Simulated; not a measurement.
Reactions of C$_{2}$H$_{8}$ClNOSi (`CC[Si](N)(O)Cl`).

Program: an electronic-structure code. Geometries: PBE0-D4/def2-TZVP. ΔE: electronic, gas phase. CBS: MP2 limit from def2 TZ/QZ plus the TZ coupled-cluster correction, frozen cores. This one scheme is used for every species. DFT in def2-TZVPP. B3LYP here is the variant with VWN-RPA as its local correlation; programs differ in this. For Br, Ga outer-core shells are correlated without core-valence functions, which leaves a few kJ/mol of doubt a bond. Scalar relativity is left out up to krypton. One conformer a species, not always the lowest.

```json
{"reaction": "`CC[Si](N)(O)Cl` + `[OH][Ga]([OH])[Br]` → `C[O][Ga]([OH])[Br]` + `C[Si](N)(O)Cl`", "ωB97M-V (kJ/mol)": "49", "B3LYP-D4 (kJ/mol)": "43", "PBE0-D4 (kJ/mol)": "49"}
{"reaction": "`CC[Si](N)(O)Cl` + `[NH2][Al]([F])[SH]` → `C[S][Al]([NH2])[F]` + `C[Si](N)(O)Cl`", "ωB97M-V (kJ/mol)": "12", "B3LYP-D4 (kJ/mol)": "9", "PBE0-D4 (kJ/mol)": "10"}
{"reaction": "`CC[Si](N)(O)Cl` + NH₃ → `N[Si](N)(O)Cl` + `CC`", "ωB97M-V (kJ/mol)": "-72", "B3LYP-D4 (kJ/mol)": "-73", "PBE0-D4 (kJ/mol)": "-69"}
{"reaction": "`CC[Si](N)(O)Cl` + NH₃ → `CCN` + `N[SiH](O)Cl`", "ωB97M-V (kJ/mol)": "80", "B3LYP-D4 (kJ/mol)": "78", "PBE0-D4 (kJ/mol)": "79"}
{"reaction": "`CC[Si](N)(O)Cl` + `OBF` → `CCOBF` + `N[SiH](O)Cl`", "ωB97M-V (kJ/mol)": "85", "B3LYP-D4 (kJ/mol)": "81", "PBE0-D4 (kJ/mol)": "86"}
```

Question: Give the CCSD(T)/CBS values in the same order. (An estimate is asked.)

Answer: The calculation gave: 50, 12, -71, 80, 85 kJ/mol.

Largest T1 diagnostic: 0.013, for `OBF`.

Wall times of runs on species here (4 to 14 atoms): PBE0-D4/def2-TZVPP single point (13 runs), 0.46 to 11 s each on 2 to 4 threads; PBE0-D4/def2-TZVP vibrational analysis (12 runs), 7.5 s to 9.2 min each on 2 to 4 threads, plus one NVIDIA H100 GPU for 2 of the runs. They ran on various AMD EPYC and Arm Neoverse processors (where recorded). Some hosts and some GPUs were shared with other jobs. The program was a development build.
